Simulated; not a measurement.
System: P2H, charge 1, singlet. No result for a triplet is given here. P2H+ (SMILES [PH+]#P).
Linear structure relaxed with B3LYP-D3(BJ)/def2-TZVP (not shown to be a minimum; a bridged isomer, with H across the P–P bond, may lie lower):
```xyz
3

P      0.0000     0.0000    -1.0117
P      0.0000     0.0000     0.8600
H      0.0000     0.0000     2.2752
```
Charge +1, spin multiplicity 1.

Total energies in cc-pV(T+d)Z, 10 correlated electrons, 10 frozen orbitals. UHF or UKS for unpaired electrons; spin-orbit terms are left out. Correlated methods leave the cores frozen. No relativity. The restricted determinant of HP2+ (P#[PH+], singlet) is unstable towards broken spin symmetry in at least one set run.

```json
[
 {"method": "HF", "program": "unnamed code", "energy (Eh)": "-681.72851", "minus CCSDT(Q) (mEh)": "325.83"},
 {"method": "MP2", "program": "unnamed code", "energy (Eh)": "-682.00858", "minus CCSDT(Q) (mEh)": "45.76"},
 {"method": "CCSD", "program": "unnamed code", "energy (Eh)": "-682.02938", "minus CCSDT(Q) (mEh)": "24.96"},
 {"method": "CCSD(T)", "program": "unnamed code", "energy (Eh)": "-682.05117", "minus CCSDT(Q) (mEh)": "3.17"},
 {"method": "CCSDT(Q)", "program": "unnamed code", "energy (Eh)": "-682.05434", "minus CCSDT(Q) (mEh)": "0.00"}
]
```

Rough core times of the program's runs on a shared machine: CCSD(T) under 20 s, CCSDT(Q) 2 min.

The program is a quantum-chemistry and plane-wave code.
